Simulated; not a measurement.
Gas-phase electronic energies from the program, PBE0-D4/def2-TZVP geometries. CCSD(T)/CBS adds triple-zeta CCSD(T) − MP2 to the extrapolated MP2 energy (def2 sets, frozen cores). This one scheme is used for every species. Functionals use def2-TZVPP. B3LYP here is the variant with VWN-RPA as its local correlation; programs differ in this. One conformer a species, not always the lowest. Close contacts that the SMILES don't draw, and that count in the energies: Al···Cl 2.46 Å in `Cl[CH2][AlH][Cl]`.

Reaction (formal exchange of groups at a C–Al bond): `Cl[CH2][AlH][Cl]` + `FC[SiH2]F` → `FC[SiH](F)CCl` + `[AlH2][Cl]`

`Cl[CH2][AlH][Cl]`:

Z-matrix (Å, degrees):
```
C
Al 1 1.946
Cl 1 1.854 2 80.7
H 1 1.087 2 122.4 3 103.3
H 1 1.087 2 121.2 3 -103.3
Cl 2 2.100 1 117.0 3 95.3
H 2 1.570 1 122.4 3 -88.0
```

`FC[SiH2]F`:

Cartesian coordinates in Å:
```
F 1.883 0.380 -0.283
C 0.807 0.077 0.540
Si -0.780 -0.120 -0.453
F -1.238 1.299 -1.029
H 0.710 0.871 1.288
H 1.031 -0.854 1.075
H -1.841 -0.616 0.459
H -0.573 -1.037 -1.597
```

`FC[SiH](F)CCl`:

Z-matrix (Å, degrees):
```
C
Si 1 1.881
F 1 1.392 2 109.8
H 1 1.095 2 110.9 3 -119.8
H 1 1.095 2 111.4 3 120.0
C 2 1.870 1 109.9 3 50.8
F 2 1.601 1 109.0 3 -67.7
H 2 1.481 1 110.3 3 173.4
Cl 6 1.788 2 106.1 1 66.1
H 6 1.090 2 113.2 1 -175.7
H 6 1.090 2 112.3 1 -51.6
```

`[AlH2][Cl]`:

```xyz
4

Al    0.107   -0.028   -0.116
Cl   -1.293    0.336    1.402
H     0.529   -1.523   -0.374
H     0.658    1.215   -0.911
```

Question: Is it downhill or uphill in electronic energy at CCSD(T)/CBS, and by how much? (Best estimate.)

Answer: the program gave: Uphill: ΔE = +0.07 eV.

Question: What do these levels give: PBE0-D4, B3LYP-D4, CAM-B3LYP-D4, r2SCAN0, HF/def2-TZVPP, SCS-MP2/def2-QZVPP? (Estimate.)

Answer: Computed: PBE0-D4 0.06, B3LYP-D4 0.05, CAM-B3LYP-D4 0.02, r2SCAN0 0.10, HF/def2-TZVPP 0.01, SCS-MP2/def2-QZVPP 0.06 eV.

Largest T1 diagnostic among the species: 0.011.

At CCSD(T), def2-SVP lies −0.03 eV from the extrapolated value and def2-TZVPP −0.00 eV. Leaving LDA and LC-ωPBE aside and taking each functional with its dispersion term where it has one, the values, not all of them listed here, spread over 0.12 eV, from B97M-V to r2SCAN-D4. LDA lies −0.03 eV from PBE without D4. In def2-TZVPP, CCSD(T) changes the Hartree–Fock value by +0.05 eV (the triples alone add +0.02 eV) and MP2 changes it by +0.06 eV.

Wall-clock times of runs on species here (4 to 11 atoms): CCSD(T)/def2-SVP single point (4 runs), 0.2 to 6 s each; PBE0-D4/def2-TZVPP single point (4 runs), 0.5 to 3.9 s each; r2SCAN-D4/def2-TZVPP single point (4 runs), 1.2 to 6.5 s each; B97M-V/def2-TZVPP single point (4 runs), 1.6 to 12 s each; PBE0-D4/def2-TZVP relaxation (4 runs), 1.8 to 25 s each; PBE0-D4/def2-TZVP vibrational analysis (4 runs), 2.9 s to 2.6 min each. They ran on 2 to 4 threads of Arm Neoverse V1 or Intel Xeon Platinum 8488C. The hosts were shared with other jobs. The program was a development build.
